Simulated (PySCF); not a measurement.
Cartesian coordinates (Å):
```xyz
26

Ge     1.2332     1.2547     1.2554
Ge     1.2623    -1.2410    -1.2401
Ge    -1.2470     1.2410    -1.2555
Ge    -1.2487    -1.2546     1.2402
S      2.6467     0.0145     0.0163
S     -0.0149     2.6469     0.0002
S     -0.0166     0.0003     2.6468
S     -2.6468    -0.0149    -0.0168
S      0.0146    -2.6467     0.0003
S      0.0165     0.0003    -2.6468
C      2.3479     2.3887     2.3901
H      2.9828     1.7479     3.0312
H      1.6962     3.0222     3.0214
H      2.9855     3.0275     1.7499
C      2.4033    -2.3626    -2.3610
H      1.7666    -3.0026    -3.0010
H      3.0392    -2.9951    -1.7128
H      3.0397    -1.7148    -2.9934
C     -2.3741     2.3626    -2.3904
H     -3.0086     1.7144    -3.0248
H     -1.7289     2.9967    -3.0285
H     -3.0121     3.0012    -1.7496
C     -2.3772    -2.3887     2.3612
H     -3.0048    -3.0294     1.7129
H     -3.0218    -1.7481     2.9925
H     -1.7333    -3.0204     3.0023
```
Charge 0, multiplicity 1.

### Question
Estimate the LUMO, HOMO and total energy that PBE0-D3(BJ)/def2-SVP // PBE-D3(BJ)/def2-SVP (PySCF) returns for this input.

### Answer

```json
{
  "LUMO": "-1.00 eV",
  "HOMO": "-7.09 eV",
  "total_energy": "-295334.00 eV"
}
```
